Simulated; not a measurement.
Ionisation of neutral californium, [Rn] 5f10 7s2, to [Rn] 5f10 7s1 as the strength of local exchange is varied. Method: Dirac Kohn-Sham, Slater X-alpha exchange (alpha = 2/3 is LDA exchange), no correlation, spin-unpolarised, spherical densities, point nucleus; open shells fill j = l - 1/2 first; computed with a radial shooting solver on a logarithmic mesh with Libxc functionals.

alpha  E(Cf) (hartree)  exchange (hartree)  IE (eV)  -e of the level emptied (eV)  <r> of it (bohr)
0.633      -33056.5907           -486.5174    5.797                 3.180 (7s1/2)             4.033
0.652      -33071.1974           -501.3573    5.890                 3.264 (7s1/2)             4.012
0.667      -33082.7338           -513.0826    5.965                 3.331 (7s1/2)             3.996
0.704      -33111.2087           -542.0414    6.153                 3.499 (7s1/2)             3.956
0.801      -33185.9830           -618.2048    6.662                 3.963 (7s1/2)             3.853
0.933      -33288.0248           -722.4175    7.393                 4.640 (7s1/2)             3.722
1.008      -33346.1502           -781.9204    7.826                 5.046 (7s1/2)             3.651
?          -33054.2850           -484.1755    5.782                 3.167 (7s1/2)             4.036

Which alpha was used in the last row?

Answer. alpha = 0.63. NIST Atomic Spectra Database: 6.282 eV (measured). The Delta-SCF value meets it near alpha = 0.73. Spin polarisation and multiplet splitting are left out, so open shells lie too high by an amount that depends on their filling.

Beside tabulated values, note that spin-unpolarised runs miss the spin-polarisation part of the exchange energy of open shells.

Cost: 16 timed runs behind this took 0.2 to 0.32 s of wall time each (median 0.21 s), on one thread (processor not recorded).
